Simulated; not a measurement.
The aim was a calculation of AgCl (SMILES [Cl][Ag]), singlet, geometry from GFN2-xTB (such geometries of metal compounds can be far from the true shape) (core potentials on Ag) with BLYP/def2-SV(P).

Here is a job for the program.
Input:
```yaml
crystal:
  periodic: [false, false, false]
  atoms:
    - {symbol: Ag, position_ang: [-0.00000000, -0.00000000, -0.58724977]}
    - {symbol: Cl, position_ang: [0.00000000, 0.00000000, 1.62357288]}
basis:
  gaussian:
    orbitals: def2-SV_P_.json
hamiltonian:
  xc: blp
```
The basis file holds def2-SV(P) in the JSON format of the Basis Set Exchange.

It wrote (shortened):

```
Error: YAML parse error: error: line 10 column 7: hamiltonian.xc: unknown variant `blp`, expected one of `lda`, `lda-pw`, `pw92`, `pbe`, `pbesol`, `rpbe`, `revpbe`, `blyp`, `pbe0`, `revpbe0`, `b3lyp`, `b3lyp5`, `hse06`, `wpbeh`, `hiss`, `lc_wpbe`, `cam_b3lyp`, `hf`, `r2scan`, `r2scanh`, `r2scan0`, `r2scan50`
  --> <input>:10:7
   |
 8 |     orbitals: def2-SV_P_.json
 9 | hamiltonian:
10 |   xc: blp
   |       ^ hamiltonian.xc: unknown variant `blp`, expected one of `lda`, `lda-pw`, `pw92`, `pbe`, `pbesol`, `rpbe`, `revpbe`, `blyp`, `pbe0`, `revpbe0`, `b3lyp`, `b3lyp5`, `hse06`, `wpbeh`, `hiss`, `lc_wpbe`, `cam_b3lyp`, `hf`, `r2scan`, `r2scanh`, `r2scan0`, `r2scan50`
```

**Question.** What went wrong, and how is it mended?

**Answer.** The functional is misspelt as blp. The program stops before any SCF cycle: `Error: YAML parse error: error: line 10 column 7: hamiltonian.xc: unknown variant 'blp', expected one of 'lda', 'lda-pw', 'pw92', 'pbe', 'pbesol', 'rpbe', 'revpbe', 'blyp', 'pbe0', 'revpbe0', 'b3lyp', 'b3lyp5', 'hse06', 'wpbeh', 'hiss', 'lc_wpbe', 'cam_b3lyp',`. Mend: type blyp.
Input:
```diff
 hamiltonian:
-  xc: blp
+  xc: blyp
```
The mended run converges to -606.99581 Eh.
